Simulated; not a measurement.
The numbers below are computed, except where a source is named.
Task: Cf+, configuration [Rn] 5f10 7p1 (not the ground configuration). Level of theory: Dirac Kohn-Sham, LDA (Slater exchange, Perdew-Wang correlation), spin-unpolarised, spherical densities, finite nucleus; open shells fill j = l - 1/2 first; Fermi nuclear charge, rms radius 5.84 fm (estimated from 0.836 A^(1/3) + 0.57 fm) (a radial shooting solver on a logarithmic mesh with Libxc functionals). Some entries of the table are withheld. Estimate them.

orbital  occ.  eigenvalue (eV)  r(max) (bohr)  <r^2> (bohr^2)
1s1/2       2        -135017.3       0.007220       0.0002184
2s1/2       2              (1)        0.04401        0.003181
2p1/2       2        -25023.89            (2)        0.002153
2p3/2       4        -19763.56            (3)        0.003310
3s1/2       2              (4)         0.1247         0.02063
3p1/2       2        -6273.130            (5)         0.01837
3p3/2       4        -5041.263            (6)         0.02441
3d3/2       4        -4426.856         0.1025         0.01816
3d5/2       6        -4186.305         0.1075         0.01975
4s1/2       2        -1761.148         0.2765         0.09442
4p1/2       2        -1581.980         0.2716         0.09325
4p3/2       4        -1250.433         0.3083          0.1194
4d3/2       4        -965.1287         0.2950          0.1168
4d5/2       6        -905.6010         0.3052          0.1248
4f5/2       6        -529.3218         0.2554          0.1142
4f7/2       8        -513.0041         0.2598          0.1180
5s1/2       2        -406.8156         0.5646          0.3893
5p1/2       2        -333.4578         0.5766          0.4161
5p3/2       4        -248.6820         0.6504          0.5343
5d3/2       4        -140.8864         0.6915          0.6534
5d5/2       6        -128.3039         0.7150          0.7030
6s1/2       2         -63.7550          1.190           1.909
6p1/2       2         -42.1686            (7)           2.398
6p3/2       4         -29.1636            (8)           3.398
5f5/2       6         -12.6315         0.8654           1.721
5f7/2       4         -11.0137         0.8841           1.883
7p1/2       1          -6.7430          3.785           21.32
7p3/2       0          -5.5910          4.457           28.25

Result: 
(1) 2s1/2 eigenvalue (eV): -25849.18
(2) 2p1/2 r(max) (bohr): 0.03076
(3) 2p3/2 r(max) (bohr): 0.04051
(4) 3s1/2 eigenvalue (eV): -6659.329
(5) 3p1/2 r(max) (bohr): 0.1148
(6) 3p3/2 r(max) (bohr): 0.1340
(7) 6p1/2 r(max) (bohr): 1.291
(8) 6p3/2 r(max) (bohr): 1.509

Run time: the run behind this took 0.38 s (wall time) on one thread (processor not recorded).
